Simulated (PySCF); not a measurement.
C₅H₆Cl₂.
Cartesian coordinates in Å at the GFN2-xTB level; atoms count from 1:
```
atom  x, y, z in Å
Cl1   -2.3411   -1.5763    0.1757
C2    -1.5315   -0.0264   -0.1659
Cl3   -2.3616    0.7825   -1.5166
C4    -0.0764   -0.2497   -0.5028
C5     0.7775    0.9970   -0.5118
C6     1.5427    0.5949    0.4972
C7     0.8164   -0.7078    0.6869
H8    -1.6577    0.6060    0.7155
H9     0.0099   -0.8731   -1.3943
H10    0.7361    1.8670   -1.1385
H11    2.3912    1.0097    1.0083
H12    1.4002   -1.6059    0.4959
H13    0.2900   -0.8175    1.6327
```

Vertical excitations from PySCF (density fitting, frozen core in the response, grid level 2 and gas phase unless stated; continuum runs use non-equilibrium linear response for the excitations) on a GFN2-xTB geometry. Reference run:

| settings | S1, eV (f) | S2, eV (f) | S3, eV (f) | S4, eV (f) | S5, eV (f) | S6, eV (f) | T1, eV (Tamm–Dancoff) | mean α (au) |
| --- | --- | --- | --- | --- | --- | --- | --- | --- |
| PBE0/def2-SVPD, full TDDFT, 6 singlets | 6.57 (0.059) | 6.90 (0.011) | 7.02 (0.011) | 7.11 (0.052) | 7.31 (0.007) | 7.40 (0.001) | 4.33 | 83.7 |

Q: What do these settings give: OLYP/6-31G*, grid level 1, full TDDFT, 12 singlets?

A: 
```
                                          settings    S1, eV (f)    S2, eV (f)    S3, eV (f)    S4, eV (f)    S5, eV (f)    S6, eV (f)  T1, eV (Tamm–Dancoff)  mean α (au)
OLYP/6-31G*, grid level 1, full TDDFT, 12 singlets  5.64 (0.018)  6.17 (0.003)  6.21 (0.012)  6.45 (0.016)  6.57 (0.002)  6.73 (0.001)                      –         67.3
```

S1 moves by -0.93 eV; functional and basis change together, so the shift can't be laid on one. States are counted by energy in each run and needn't keep their character from row to row.

All basis functions are spherical, in the Pople sets too.

Q: Which orbital pairs make up S1 in each run, and how does it sit against the orbital gap?

A: 
```csv
settings,S1 configurations (weight),S1 (eV),orbital gap (eV),S1 − gap (eV)
"PBE0/def2-SVPD, full TDDFT, 6 singlets","H→L 0.74, H→L+1 0.15",6.57,7.42,-0.85
"OLYP/6-31G*, grid level 1, full TDDFT, 12 singlets","H→L 0.70, H→L+1 0.29",5.64,5.36,+0.28
```

One conformer stands for the species.

Wall-clock times with 13 atoms in the input: TDDFT OLYP/6-31G*, 24 s; TDDFT PBE0/def2-SVPD, 47 s. They ran on one thread of Arm Neoverse N1. This isn't a like-for-like benchmark. The hosts were shared with other jobs, which can slow a run.
